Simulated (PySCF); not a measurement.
Isomers of C4H3BrS. Theory: PySCF 2.14.0, PBE0-D3(BJ)/def2-SVP geometry optimisation, gas phase. One conformer each; no zero-point energy, no entropy. No frequencies were run at this level. Point groups hold within 0.08 Å.

**Question.** Order them by energy at this level, lowest first, and give relative energies in kJ/mol.
A. `[S:1]=[C:2]=[CH:3]/[CH:4]=[CH:5]/[Br:6]` with C2–C3–C4–C5 180°
B. 3-bromothiophene (`c1(Br)cscc1`)
C. 2-bromothiophene (`Brc1sccc1`)

**Answer.** B (0.0), C (7.8), A (154.5).

As drawn, the lowest has an aromatic ring, which the highest lacks; the highest has cumulated double bonds, a C=S bond and a C=C bond outside aromatic rings, which the lowest lacks. Neighbours about 10 kJ/mol apart or less (Brc1ccsc1 and Brc1cccs1) can change places with a better method, another conformer or zero-point energy.

| SMILES | E (Eh) | E rel (kJ/mol) | dipole (D) | point group | A, B, C (MHz) |
| --- | --- | --- | --- | --- | --- |
| Brc1ccsc1 | -3125.40504 | 0.0 | 1.20 | Cs | 7102, 932.7, 824.4 |
| Brc1cccs1 | -3125.40207 | 7.8 | 1.41 | Cs | 5391, 1140, 940.8 |
| S=C=C/C=C/Br | -3125.34617 | 154.5 | 1.23 | Cs | 15795, 426.8, 415.6 |

**Question.** As an exercise, what shares would exp(−E/RT) give at 1000 K from these electronic energies alone (no entropy, no degeneracies)?

**Answer.** RT = 8.314 kJ/mol: Brc1ccsc1 71.9 %, Brc1cccs1 28.1 %, S=C=C/C=C/Br under 0.1 %.

Cost: 3 timed runs behind this (PBE0-D3(BJ)/def2-SVP geometry optimisation; inputs of 9 atoms) took 45 to 57 s of wall time each, on one thread of Arm Neoverse V1 or Intel Xeon Platinum 8488C (where recorded). Some hosts were shared with other jobs.
